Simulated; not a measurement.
`[AlH2][CH2]C[TeH]` + `CCNC` → `CC[N](C)[AlH2]` + `CC[TeH]` at 700 K and 1 bar (ligand exchange at the Al–C bond).

Gas-phase electronic energies from the program, PBE0-D4/def2-TZVP geometries. CBS: MP2 limit from def2 TZ/QZ plus the TZ coupled-cluster correction, frozen cores. Elements past krypton have def2 core potentials. For Te outer-core shells are correlated without core-valence functions, which leaves a few kJ/mol of doubt a bond. One conformer a species, not always the lowest.

| species | CCSD(T)/CBS energy (Eh) | H − E (kJ/mol) | S (J/(mol·K)) |
| --- | --- | --- | --- |
| `[AlH2][CH2]C[TeH]` | -590.02964 | 277.1 | 497.4 |
| `CCNC` | -174.26710 | 388.2 | 410.7 |
| `CC[N](C)[AlH2]` | -416.90182 | 419.1 | 489.8 |
| `CC[TeH]` | -347.43450 | 246.7 | 397.8 |

H − E and S are ideal-gas, rigid-rotor, harmonic terms from PBE0-D4/def2-TZVP, for one conformer and one mirror image of each species. 1 Eh = 2625.50 kJ/mol, R = 8.31446 J/(mol·K).

Question: By hand: ΔE, ΔH, ΔS and ΔG.

Answer: ΔE = (-416.90182) + (-347.43450) − (-590.02964) − (-174.26710) = -0.03958 Eh = -103.9 kJ/mol. Δ(H − E) = 419.1 + 246.7 − 277.1 − 388.2 = 0.5, so ΔH = -103.4 kJ/mol. ΔS = 489.8 + 397.8 − 497.4 − 410.7 = -20.5 J/(mol·K). ΔG = -103.4 − 700 × (-20.5)/1000 = -89.1 kJ/mol.

Question: By hand: the equilibrium constant, and the temperature at which ΔG would vanish if ΔH and ΔS stayed fixed.

Answer: log₁₀ K = −ΔG/(RT ln 10) = 6.6. ΔG = 0 at ΔH/ΔS = 5044 K, far beyond where these terms or the molecules hold.

ΔH outweighs TΔS. A doubt of 5 kJ/mol in ΔE shifts log₁₀ K by 0.4 here. Other conformers and mirror images would add mixing entropy, several J/(mol·K) or more a flexible species. These are equilibria of isolated gas molecules and say nothing of rates. Largest T1 diagnostic: 0.012 (customary marks: 0.02 for closed shells, 0.045 for open ones).

Wall times of runs on species here (9 to 15 atoms): PBE0-D4/def2-TZVP relaxation (4 runs), 15 to 28 s each; PBE0-D4/def2-TZVP vibrational analysis (4 runs), 2 to 3 min each. They ran on 2 to 4 threads of Arm Neoverse V2 (where recorded). Some hosts were shared, and the program was a development build.
